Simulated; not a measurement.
**Worked example: Cd(CH3)Br + C2H3F3 → Cd(CH3)2 + CBrF3**

Gas-phase species: Cd(CH3)Br, singlet; C2H3F3 (1,1,1-trifluoroethane) `CC(F)(F)F`, singlet; Cd(CH3)2 (dimethylcadmium), singlet; CBrF3 (bromofluoroform) `FC(F)(F)Br`, singlet. The partners trade Br for CH3: Cd–Br and C–CH3 bonds give way to Cd–CH3 and C–Br.

Shapes, held fixed at every level: PBE0-D4/def2-TZVP. Programs: an electronic-structure code. Electronic energies: no zero-point or thermal term.

At CCSD(T)/def2-TZVPP; 1 Eh = 2625.50 kJ/mol:

```
  species   energy (Eh)
Cd(CH3)Br  -2780.158923
   C2H3F3   -377.118282
 Cd(CH3)2   -247.221031
    CBrF3  -2909.963939
```

Task: Work out ΔE of the reaction at this level.

Result: 
1. Products less reactants: (-247.221031) + (-2909.963939) − [(-2780.158923) + (-377.118282)] = 0.092235 Eh = +242.2 kJ/mol.

Other levels give +222.8 (SPW92/def2-TZVPP) to +269.0 kJ/mol (BHLYP-D4/def2-TZVPP). No measured value is set beside it here. For atoms past krypton def2 sets carry core potentials with scalar relativity. Relativity is left out for Br. Outer-core shells of Br, Cd are correlated, in sets that cover them unevenly.

Cost: 27 timed runs behind this (inputs of 5 to 9 atoms) took 0.55 to 71 s of wall time each (median 3.7 s), on 2 to 4 threads of Arm Neoverse V2 (where recorded). Some hosts were shared with other jobs. The program was a development build.
